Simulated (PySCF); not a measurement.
# Computed vibrations of [Ra(NCS)]+

[Ra(NCS)]+ (singlet). PySCF 2.14.0, RKS PBE0, Ra CRENBL with ECP78, N def2-SVP, C def2-SVP, S def2-SVP; non-relativistic Hamiltonian with scalar-relativistic core potentials where named; density fitting; no spin-orbit coupling. Central differences of gradients.

```xyz
4

Ra    0.0000    0.0000   -0.8582
N     0.0000    0.0000    1.5602
C     0.0000    0.0000    2.7698
S     0.0000    0.0000    4.3439
```

Run from Python with OMP_NUM_THREADS=2. Where DIIS fails, smearing, a level shift and second-order steps follow.
It took 17 s on 2 threads of Arm Neoverse V1, with other jobs on the host.

**Question.** What are the harmonic wavenumbers and infrared intensities?

**Answer.** Modes are labelled in C∞v; negative numbers are unstable modes, those under 60 cm⁻¹ near the noise; a finer grid moves soft modes by up to 10 cm⁻¹.
| cm⁻¹ | km/mol | symmetry |
| --- | --- | --- |
| 76 | 16.1 | π |
| 76 | 16.1 | π |
| 251 | 78.6 | σ+ |
| 527 | 12.1 | π |
| 527 | 12.1 | π |
| 976 | 17.2 | σ+ |
| 2070 | 1905.5 | σ+ |

**Question.** Is this a minimum?

**Answer.** Yes. Ideal gas at 298.15 K and 1 bar: S = 311.1 J/(mol K), Cp = 64.6 J/(mol K), H − H(0 K) = 15.2 kJ/mol (rigid rotor, harmonic modes, spin degeneracy alone).
